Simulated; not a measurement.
`C[N](C)[In]([NH2])[NH2]` + HBr → `[NH2][In]([NH2])[Br]` + dimethylamine  (ligand exchange at the In–N bond)

Program: an electronic-structure code. Geometries: PBE0-D4/def2-TZVP. ΔE: electronic, gas phase. CCSD(T)/CBS adds triple-zeta CCSD(T) − MP2 to the extrapolated MP2 energy (def2 sets, frozen cores). DFT in def2-TZVPP. B3LYP here is the variant with VWN-RPA as its local correlation; programs differ in this. HSE06 is defined as in plane-wave codes. def2 core potentials past Kr. For Br, In outer-core shells are correlated without core-valence functions, which leaves a few kJ/mol of doubt a bond. Scalar relativity is left out up to krypton. One conformer a species, not always the lowest.

`C[N](C)[In]([NH2])[NH2]`:

Z-matrix (Å, degrees):
```
C
N 1 1.436
H 1 1.102 2 111.9
H 1 1.102 2 112.0 3 119.9
H 1 1.093 2 111.3 3 -119.8
C 2 1.436 1 112.9 3 -59.4
In 2 2.014 1 123.5 3 120.4
H 6 1.093 2 111.3 1 -179.2
H 6 1.102 2 111.9 1 -59.3
H 6 1.102 2 112.1 1 60.5
N 7 2.027 2 118.5 1 179.3
N 7 2.027 2 118.5 1 -0.6
H 11 1.011 7 115.5 2 29.0
H 11 1.011 7 115.4 2 156.3
H 12 1.011 7 115.5 2 28.9
H 12 1.010 7 115.4 2 156.2
```

HBr:

```xyz
2

Br    0.591    0.112   -0.378
H    -0.591   -0.112    0.378
```

`[NH2][In]([NH2])[Br]`:

Z-matrix (Å, degrees):
```
N
In 1 2.010
H 1 1.010 2 114.7
H 1 1.010 2 117.0 3 -129.7
N 2 2.010 1 127.7 3 167.8
Br 2 2.474 1 115.6 3 -25.1
H 5 1.010 2 114.7 1 -167.8
H 5 1.010 2 117.0 1 -38.1
```

`CNC`:

Z-matrix (Å, degrees):
```
C
N 1 1.445
H 1 1.094 2 109.4
H 1 1.092 2 110.0 3 117.9
H 1 1.104 2 114.0 3 -120.2
C 2 1.445 1 112.8 3 65.3
H 2 1.011 1 109.8 3 -171.9
H 6 1.104 2 114.0 1 54.9
H 6 1.094 2 109.4 1 -65.3
H 6 1.092 2 110.0 1 176.8
```

```json
{"level": "LDA (SPW92)", "ΔE (kJ/mol)": "-135.4", "difference from CCSD(T)/CBS": "3.9"}
{"level": "PBE-D4", "ΔE (kJ/mol)": "-142.9", "difference from CCSD(T)/CBS": "-3.6"}
{"level": "revPBE-D4", "ΔE (kJ/mol)": "-140.6", "difference from CCSD(T)/CBS": "-1.3"}
{"level": "BLYP-D4", "ΔE (kJ/mol)": "-139.0", "difference from CCSD(T)/CBS": "0.3"}
{"level": "r2SCAN-D4", "ΔE (kJ/mol)": "-150.5", "difference from CCSD(T)/CBS": "-11.2"}
{"level": "PBE0-D4", "ΔE (kJ/mol)": "-151.0", "difference from CCSD(T)/CBS": "-11.7"}
{"level": "B3LYP-D4", "ΔE (kJ/mol)": "-146.4", "difference from CCSD(T)/CBS": "-7.1"}
{"level": "r2SCANh-D4", "ΔE (kJ/mol)": "-152.7", "difference from CCSD(T)/CBS": "-13.4"}
{"level": "r2SCAN0-D4", "ΔE (kJ/mol)": "-155.8", "difference from CCSD(T)/CBS": "-16.5"}
{"level": "HSE06-D4", "ΔE (kJ/mol)": "-151.5", "difference from CCSD(T)/CBS": "-12.2"}
{"level": "BHLYP-D4", "ΔE (kJ/mol)": "-156.5", "difference from CCSD(T)/CBS": "-17.2"}
{"level": "CAM-B3LYP-D4", "ΔE (kJ/mol)": "-144.9", "difference from CCSD(T)/CBS": "-5.6"}
{"level": "B2PLYP", "ΔE (kJ/mol)": "-148.6", "difference from CCSD(T)/CBS": "-9.3"}
{"level": "PBE-QIDH", "ΔE (kJ/mol)": "-151.7", "difference from CCSD(T)/CBS": "-12.4"}
{"level": "PBE", "ΔE (kJ/mol)": "-148.5", "difference from CCSD(T)/CBS": "-9.2"}
{"level": "revPBE", "ΔE (kJ/mol)": "-152.9", "difference from CCSD(T)/CBS": "-13.6"}
{"level": "BLYP", "ΔE (kJ/mol)": "-149.9", "difference from CCSD(T)/CBS": "-10.6"}
{"level": "r2SCAN", "ΔE (kJ/mol)": "-152.5", "difference from CCSD(T)/CBS": "-13.2"}
{"level": "PBE0", "ΔE (kJ/mol)": "-156.0", "difference from CCSD(T)/CBS": "-16.7"}
{"level": "B3LYP", "ΔE (kJ/mol)": "-155.0", "difference from CCSD(T)/CBS": "-15.7"}
{"level": "r2SCANh", "ΔE (kJ/mol)": "-154.8", "difference from CCSD(T)/CBS": "-15.5"}
{"level": "r2SCAN0", "ΔE (kJ/mol)": "-158.1", "difference from CCSD(T)/CBS": "-18.8"}
{"level": "HSE06", "ΔE (kJ/mol)": "-156.2", "difference from CCSD(T)/CBS": "-16.9"}
{"level": "CAM-B3LYP", "ΔE (kJ/mol)": "-150.2", "difference from CCSD(T)/CBS": "-10.9"}
{"level": "LC-ωPBE", "ΔE (kJ/mol)": "-148.2", "difference from CCSD(T)/CBS": "-8.9"}
{"level": "HF/def2-SVP", "ΔE (kJ/mol)": "-172.2", "difference from CCSD(T)/CBS": "-32.9"}
{"level": "MP2/def2-SVP", "ΔE (kJ/mol)": "-143.0", "difference from CCSD(T)/CBS": "-3.7"}
{"level": "CCSD/def2-SVP", "ΔE (kJ/mol)": "-143.8", "difference from CCSD(T)/CBS": "-4.5"}
{"level": "CCSD(T)/def2-SVP", "ΔE (kJ/mol)": "-139.8", "difference from CCSD(T)/CBS": "-0.5"}
{"level": "HF/def2-TZVPP", "ΔE (kJ/mol)": "-178.6", "difference from CCSD(T)/CBS": "-39.3"}
{"level": "MP2/def2-TZVPP", "ΔE (kJ/mol)": "-137.0", "difference from CCSD(T)/CBS": "2.3"}
{"level": "SCS-MP2/def2-TZVPP", "ΔE (kJ/mol)": "-139.6", "difference from CCSD(T)/CBS": "-0.3"}
{"level": "CCSD/def2-TZVPP", "ΔE (kJ/mol)": "-141.8", "difference from CCSD(T)/CBS": "-2.5"}
{"level": "CCSD(T)/def2-TZVPP", "ΔE (kJ/mol)": "-137.0", "difference from CCSD(T)/CBS": "2.3"}
{"level": "HF/def2-QZVPP", "ΔE (kJ/mol)": "-177.1", "difference from CCSD(T)/CBS": "-37.8"}
{"level": "MP2/def2-QZVPP", "ΔE (kJ/mol)": "-137.7", "difference from CCSD(T)/CBS": "1.6"}
{"level": "SCS-MP2/def2-QZVPP", "ΔE (kJ/mol)": "-140.4", "difference from CCSD(T)/CBS": "-1.1"}
{"level": "HF/CBS(def2)", "ΔE (kJ/mol)": "-176.9", "difference from CCSD(T)/CBS": "-37.6"}
{"level": "MP2/CBS(def2)", "ΔE (kJ/mol)": "-139.2", "difference from CCSD(T)/CBS": "0.1"}
{"level": "CCSD/CBS(def2)", "ΔE (kJ/mol)": "-144.1", "difference from CCSD(T)/CBS": "-4.8"}
{"level": "CCSD(T)/CBS", "ΔE (kJ/mol)": "-139.3", "difference from CCSD(T)/CBS": "0"}
```

Largest T1 diagnostic among the species: 0.014.

From BLYP to BHLYP (50 % exact exchange), in def2-TZVPP and without D4, ΔE moves by −12.8 kJ/mol. Leaving LDA and LC-ωPBE aside and taking each functional with its dispersion term where it has one, the values spread over 17.5 kJ/mol, from BHLYP-D4 to BLYP-D4. LDA lies +13.1 kJ/mol from PBE without D4.

CCSD(T)/CBS has its own doubt, a few kJ/mol and more with outer-core shells, so smaller differences from it don't rank the levels.

Wall times of runs on species here (2 to 16 atoms): revPBE-D4/def2-TZVPP single point (4 runs), 0.59 to 4.8 s each on 2 to 4 threads, plus one NVIDIA H100 GPU for one of the runs; BHLYP-D4/def2-TZVPP single point (4 runs), 0.4 to 9 s each on 2 to 4 threads, plus one NVIDIA H100 GPU for one of the runs; r2SCAN0-D4/def2-TZVPP single point (4 runs), 0.9 to 9 s each on 2 to 4 threads, plus one NVIDIA H100 GPU for one of the runs; CCSD(T)/def2-SVP single point (4 runs), 0.45 to 14 s each on 2 to 4 threads, plus one NVIDIA H100 GPU for one of the runs; MP2/def2-QZVPP single point (3 runs), 9.5 to 13 s each on 2 to 4 threads, plus one NVIDIA H100 GPU for one of the runs; PBE0-D4/def2-TZVP vibrational analysis (4 runs), 3.5 s to 2.5 min each on 2 to 4 threads, plus one NVIDIA H100 GPU for one of the runs. The processor was AMD EPYC 7R13 (where recorded). Some hosts and some GPUs were shared, and the program was a development build.
